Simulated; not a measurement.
Starting geometry of a relaxation: [boron monoxide dimer]+ (intended: bonds O1–B2, B2–B3, B3–O4), every atom displaced at random, sigma 0.40 A.

```xyz
4

O     -1.9039    -0.0159     0.0805
B     -0.9834     0.3229     0.2202
B      0.9873     0.0326    -0.2892
O      1.9000    -0.3396    -0.0115
```
Charge +1, spin multiplicity 2.

Question: What does the optimisation end at, by r2SCAN0/def2-TZVP, unrestricted?

Answer: After 8 energy evaluations the energy has fallen by 700.6 kJ/mol and the intended bonds are there. Against the start: Newly counted as bonds: B2–B3 (2.06 → 1.63 Å). The end point (D∞h): minimum.

Final geometry:
Bonds (Å): O1–B2 1.233, B2–B3 1.626, B3–O4 1.233; angles (°): O1–B2–B3 180.0, B2–B3–O4 180.0.

This linear structure has bending modes that are not degenerate, as happens for one component of a Π or Δ state; one real determinant describes such a state only in part. <S²> is 0.86 against 0.75 for a pure state. The multiplicity was held at 2; other spin states were not compared, and one may lie lower. Bonds are judged by distance (1.2 times the sum of covalent radii, 1.32 for bridging hydrogen, 1.5 where pieces are held stiffly; atoms across a flat four-ring of two O, N, S or halogen bridges, and doubly bridged s-block atoms, are not joined).
